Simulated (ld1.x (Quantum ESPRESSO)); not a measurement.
# Building the PAW potential for Pu (Z = 94) (PBEsol, scalar-relativistic).

```
Element                 : Pu
Generator               : ld1.x (Quantum ESPRESSO) 7.5
Type                    : PAW
Functional              : PBEsol
Relativity              : scalar-relativistic
Frozen core             : [Xe] 4f14 5d10
Valence charge          : 16
Reference configuration : 5f6 6s2 6p6 6d1 7s1 7p0
Partial waves           : 6s (bound): rcut 1.88, rcutus 2.08 bohr; 7s (bound): rcut 1.88, rcutus 2.08 bohr; 6p (bound): rcut 2.44, rcutus 2.76 bohr; 7p (bound, empty): rcut 2.44, rcutus 2.76 bohr; 6d (bound): rcut 3.28, rcutus 3.68 bohr; 6d channel at 3.4 Ry: rcut 3.28, rcutus 3.68 bohr; 5f (bound): rcut 1.40, rcutus 1.50 bohr; 5f channel at 4.7 Ry: rcut 1.40, rcutus 1.50 bohr
Local potential         : all-electron potential smoothed inside 3.28 bohr (lloc = -1)
Core correction         : Bessel-smoothed model core inside 1.35 bohr
Augmentation charge     : BESSEL, radius 1.40 bohr
```

Poles of the logarithmic derivatives, all-electron (AE) and pseudo (PS). s: poles at 0.6, 4.5 (AE) and 0.5, 4.2 (PS) Ry. p: poles at -1.6, 1.5 (AE) and -1.6, 1.5, 4.5 (PS) Ry. d: poles at 0.3, 3.2 (AE) and 0.3, 3.2 (PS) Ry. f: poles at -0.1, 2.1 (AE) and -0.1, 2.2 (PS) Ry. Test radius 4.01 bohr.

* Cutoffs needed: 70 Ry and 110 Ry (the cutoffs (Ry, on a coarse ladder) from which the occupation-weighted sum of valence levels, in a spherical-Bessel basis at the reference potential, stays within 10 and 1 mRy of its value at 400 Ry)
* Ghost test: no extra level below or beside the all-electron valence levels (s, p, d, f tested) (spherical-Bessel basis up to 400 Ry, 20 bohr box)
* Configuration tests: test run stopped at test 5 of 7 (negative rho)
* Lowest eigenvalue of the overlap operator: 0.12 (p channel)

Timing: the run behind this took 4.3 s on one thread (processor not recorded).
